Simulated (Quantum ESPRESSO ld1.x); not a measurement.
The run below uses ld1.x (Quantum ESPRESSO 7.5).

```
 &input
    atom='Am',
    iswitch=1,
    rel=1,
    lsd=1,
    dft='SLA-VWN',
    config='[Kr] 4d10 4f14 5s2 5p1 6s0 5d0',
    verbosity='high',
    prefix='ld1',
    max_out_wfc=37,
    file_charge='ld1.rho',
 /
```

Command: `OMP_NUM_THREADS=1 ld1.x < ld1.in > ld1.out`

Standard output:

```
     Program LD1 v.7.5 starts

     --------------------------- All-electron run ----------------------------

     scalar relativistic calculation

     atomic number is 95.00
     dft =SLA-VWN   lsd =1 sic =0 latt =0  beta=0.20 tr2=1.0E-14
     Exchange-correlation= SLA-VWN
                           (   1   2   0   0   0   0   0)
     mesh =2145 r(mesh) =  99.29777 a.u. xmin = -8.00 dx = 0.00800
     1 Ry =  13.60569312 eV, c = 137.03599908

     n l     nl                  e(Ry)          e(Ha)          e(eV)
     1 0     1S 1( 1.00)   -9301.041944340   -4650.520972170-126547.1224188
     2 0     2S 1( 1.00)   -1818.038888734    -909.019444367 -24735.6792058
     2 1     2P 1( 3.00)   -1504.556879675    -752.278439838 -20470.5391910
     3 0     3S 1( 1.00)    -514.758846623    -257.379423312  -7003.6508995
     3 1     3P 1( 3.00)    -428.403032695    -214.201516347  -5828.7201958
     4 0     4S 1( 1.00)    -182.415827939     -91.207913970  -2481.8937757
     4 1     4P 1( 3.00)    -153.931595609     -76.965797805  -2094.3460518
     3 2     3D 1( 5.00)    -357.743051975    -178.871525988  -4867.3421821
     4 2     4D 1( 5.00)    -126.848745633     -63.424372817  -1725.8651061
     4 3     4F 1( 7.00)     -98.828496249     -49.414248124  -1344.6301918
     5 0     5S 1( 1.00)     -87.122840904     -43.561420452  -1185.3666373
     5 1     5P 1( 1.00)     -76.621712025     -38.310856012  -1042.4915004
     6 0     6S 1( 0.00)     -51.560158564     -25.780079282   -701.5116948
     5 2     5D 1( 0.00)     -65.784649912     -32.892324956   -895.0457589
     1 0     1S 2( 1.00)   -9301.012072383   -4650.506036191-126546.7159901
     2 0     2S 2( 1.00)   -1818.021197732    -909.010598866 -24735.4385074
     2 1     2P 2( 3.00)   -1504.533300004    -752.266650002 -20470.2183732
     3 0     3S 2( 1.00)    -514.739595357    -257.369797678  -7003.3889727
     3 1     3P 2( 3.00)    -428.382324872    -214.191162436  -5828.4384515
     4 0     4S 2( 1.00)    -182.383685453     -91.191842726  -2481.4564549
     4 1     4P 2( 3.00)    -153.894662990     -76.947331495  -2093.8435579
     3 2     3D 2( 5.00)    -357.723246924    -178.861623462  -4867.0727206
     4 2     4D 2( 5.00)    -126.806616275     -63.403308137  -1725.2919070
     4 3     4F 2( 7.00)     -98.785369634     -49.392684817  -1344.0434243
     5 0     5S 2( 1.00)     -86.924152377     -43.462076188  -1182.6633422
     5 1     5P 2( 0.00)     -76.402548557     -38.201274278  -1039.5096295
     6 0     6S 2( 0.00)     -51.417716363     -25.708858181   -699.5736699
     5 2     5D 2( 0.00)     -65.560685638     -32.780342819   -891.9985697

     final scf error:  3.3E-15 reached in  24 iterations

     Etot =  -59820.391769 Ry,  -29910.195884 Ha, -813897.892903 eV
     Total magnetization:    1.00 Bohr mag.

     Ekin =   71636.465807 Ry,   35818.232903 Ha,  974663.770185 eV
     Encl = -148043.461362 Ry,  -74021.730681 Ha,-2014233.904163 eV
     Eh   =   17481.671733 Ry,    8740.835866 Ha,  237850.260876 eV
     Exc  =    -895.067946 Ry,    -447.533973 Ha,  -12178.019801 eV

     normalization and overlap integrals

     s(1S/1S) =  1.000000  <r> =   0.0130  <r2> =    0.0002  r(max) =   0.0076
     s(1S/2S) = -0.058822
     s(1S/3S) = -0.025674
     s(1S/4S) = -0.013214
     s(1S/5S) = -0.007403
     s(1S/6S) = -0.004965
     s(2S/2S) =  1.000000  <r> =   0.0545  <r2> =    0.0035  r(max) =   0.0459
     s(2S/3S) = -0.017031
     s(2S/4S) = -0.008325
     s(2S/5S) = -0.004603
     s(2S/6S) = -0.003073
     s(2P/2P) =  1.000000  <r> =   0.0513  <r2> =    0.0032  r(max) =   0.0397
     s(2P/3P) = -0.012690
     s(2P/4P) = -0.005943
     s(2P/5P) = -0.003302
     s(3S/3S) =  1.000000  <r> =   0.1407  <r2> =    0.0227  r(max) =   0.1298
     s(3S/4S) = -0.006216
     s(3S/5S) = -0.003290
     s(3S/6S) = -0.002165
     s(3P/3P) =  1.000000  <r> =   0.1456  <r2> =    0.0246  r(max) =   0.1340
     s(3P/4P) = -0.005083
     s(3P/5P) = -0.002699
     s(4S/4S) =  1.000000  <r> =   0.3015  <r2> =    0.1025  r(max) =   0.2888
     s(4S/5S) = -0.002442
     s(4S/6S) = -0.001540
     s(4P/4P) =  1.000000  <r> =   0.3250  <r2> =    0.1198  r(max) =   0.3079
     s(4P/5P) = -0.002058
     s(3D/3D) =  1.000000  <r> =   0.1326  <r2> =    0.0205  r(max) =   0.1097
     s(3D/4D) = -0.003759
     s(3D/5D) = -0.001941
     s(4D/4D) =  1.000000  <r> =   0.3340  <r2> =    0.1280  r(max) =   0.3104
     s(4D/5D) = -0.001661
     s(4F/4F) =  1.000000  <r> =   0.3218  <r2> =    0.1196  r(max) =   0.2645
     s(5S/5S) =  1.000000  <r> =   0.5777  <r2> =    0.3716  r(max) =   0.5701
     s(5S/6S) = -0.001142
     s(5P/5P) =  1.000000  <r> =   0.6264  <r2> =    0.4381  r(max) =   0.6226
     s(6S/6S) =  1.000000  <r> =   0.9490  <r2> =    1.0015  r(max) =   0.9823
     s(5D/5D) =  1.000000  <r> =   0.6699  <r2> =    0.5043  r(max) =   0.6637
     s(1S/1S) =  1.000000  <r> =   0.0130  <r2> =    0.0002  r(max) =   0.0076
     s(1S/2S) = -0.058822
     s(1S/3S) = -0.025674
     s(1S/4S) = -0.013215
     s(1S/5S) = -0.007417
     s(1S/6S) = -0.004949
     s(2S/2S) =  1.000000  <r> =   0.0545  <r2> =    0.0035  r(max) =   0.0459
     s(2S/3S) = -0.017031
     s(2S/4S) = -0.008325
     s(2S/5S) = -0.004612
     s(2S/6S) = -0.003063
     s(2P/2P) =  1.000000  <r> =   0.0513  <r2> =    0.0032  r(max) =   0.0397
     s(2P/3P) = -0.012690
     s(2P/4P) = -0.005944
     s(2P/5P) = -0.003306
     s(3S/3S) =  1.000000  <r> =   0.1407  <r2> =    0.0227  r(max) =   0.1298
     s(3S/4S) = -0.006217
     s(3S/5S) = -0.003296
     s(3S/6S) = -0.002158
     s(3P/3P) =  1.000000  <r> =   0.1456  <r2> =    0.0246  r(max) =   0.1340
     s(3P/4P) = -0.005084
     s(3P/5P) = -0.002703
     s(4S/4S) =  1.000000  <r> =   0.3015  <r2> =    0.1024  r(max) =   0.2888
     s(4S/5S) = -0.002447
     s(4S/6S) = -0.001535
     s(4P/4P) =  1.000000  <r> =   0.3249  <r2> =    0.1197  r(max) =   0.3079
     s(4P/5P) = -0.002060
     s(3D/3D) =  1.000000  <r> =   0.1326  <r2> =    0.0205  r(max) =   0.1097
     s(3D/4D) = -0.003760
     s(3D/5D) = -0.001941
     s(4D/4D) =  1.000000  <r> =   0.3339  <r2> =    0.1278  r(max) =   0.3104
     s(4D/5D) = -0.001662
     s(4F/4F) =  1.000000  <r> =   0.3216  <r2> =    0.1194  r(max) =   0.2645
     s(5S/5S) =  1.000000  <r> =   0.5772  <r2> =    0.3709  r(max) =   0.5701
     s(5S/6S) = -0.001141
     s(5P/5P) =  1.000000  <r> =   0.6260  <r2> =    0.4377  r(max) =   0.6226
     s(6S/6S) =  1.000000  <r> =   0.9508  <r2> =    1.0050  r(max) =   0.9823
     s(5D/5D) =  1.000000  <r> =   0.6698  <r2> =    0.5043  r(max) =   0.6637

     ------------------------ End of All-electron run ------------------------
```

Run on one thread of a shared host, so times are rough (Intel(R) Xeon(R) Processor @ 2.60GHz): 0.94 s of CPU time, 0.98 s wall, 24 iterations on 2145 mesh points.
